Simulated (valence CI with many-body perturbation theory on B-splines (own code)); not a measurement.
**Db⁹⁰⁺: what the settings do**

Computed by valence CI with perturbative core correlation (CI+MBPT): five valence electrons over a frozen Dirac-Fock core [Ne], a basis of 6 s, 6 p, 5 d, 3 f, 1 g functions for each j, with the one-electron correlation potential Σ1, the two-electron term Σ2, the three-electron term Σ3, Breit, model QED; selected CI, second order for the rest, scaled by the run's own slope (own B-spline code, finite nucleus).

The last digits are not significant, and no measured levels were compared; by estimate large intervals hold to a few tenths of a per cent, small ones and those within an open d or f shell to about a per cent. Among the levels kept, up to 870 cm⁻¹ of a level comes from second order outside the variational space, and about a tenth of that is noise between levels of different J, which matters for small intervals.

The reference run has the lowest level (3s^2 3p1/2^2 3p3/2) J=3/2 and an ionisation energy of 13882.2 eV. Its largest variational space holds 10000 state functions.

Levels are named by their leading jj configuration (3d3/2^4 stands for four electrons in 3d with j = 3/2), which in mixed levels can hold well under half, so a name can repeat and another be missing. Letters in brackets count levels of one name in rising energy.

Changed runs:
A. lowest core n in screening and Σ2 1 → 4; box radius (bohr) 0.92624 → 0.95
B. correlating orbitals by l 3 3 3 2 1 → 4 3 1 0 3; box radius (bohr) 0.92624 → 1.35
C. screening of Σ1 on → off
D. scale of Σ1 1 → 2 (bad on purpose)

Excitation energies of the reference run in cm⁻¹, and shifts in cm⁻¹:

| Level | Reference | B | C | D |
| --- | --- | --- | --- | --- |
| (3s^2 3p1/2^2 3d3/2) J=3/2 | 2929110 | +2158 | +6.2 | -3137 |
| (3s^2 3p1/2^2 3d5/2) J=5/2 | 6381500 | +2241 | +34 | -94 |
| (3s^2 3p1/2 3p3/2^2) J=3/2 | 16565800 | -804 | +34 | +4608 |
| (3s^2 3p1/2 3p3/2^2) J=5/2 | 16692900 | -248 | +34 | +4598 |
| (3s^2 3p1/2 3p3/2^2) J=1/2 | 16897000 | +9.2 | +34 | +4610 |
| (3s 3p1/2^2 3p3/2^2) J=5/2 | 19102300 | -845 | +16 | +1199 |
| (3s^2 3p1/2 3p3/2 3d3/2) J=3/2 [a] | 19343500 | +613 | +31 | +1369 |
| (3s^2 3p1/2 3p3/2 3d3/2) J=5/2 [a] | 19432800 | +1064 | +40 | +1461 |
| (3s^2 3p1/2 3p3/2 3d3/2) J=1/2 [a] | 19446300 | +452 | +29 | +1357 |
| (3s^2 3p1/2 3p3/2 3d3/2) J=1/2 [b] | 19511800 | +461 | +32 | +1375 |
| (3s^2 3p1/2 3p3/2 3d3/2) J=3/2 [b] | 19529600 | +823 | +34 | +1391 |
| (3s^2 3p1/2 3p3/2 3d3/2) J=7/2 | 19569800 | +1681 | +40 | +1472 |
| Ionisation energy (eV) | 13882.2 | -0.21 | +0.0057 | +1.0 |

Run A: It gave no result: the setting left no core shell for the response of the core. The program said: "need at least one array to concatenate".

Cost: 5 timed runs behind this (1 unconverged or failed) lasted 12 to 17 s of wall time each (median 16 s), on one thread of Arm Neoverse V1. The hosts were shared, so the times are rough.
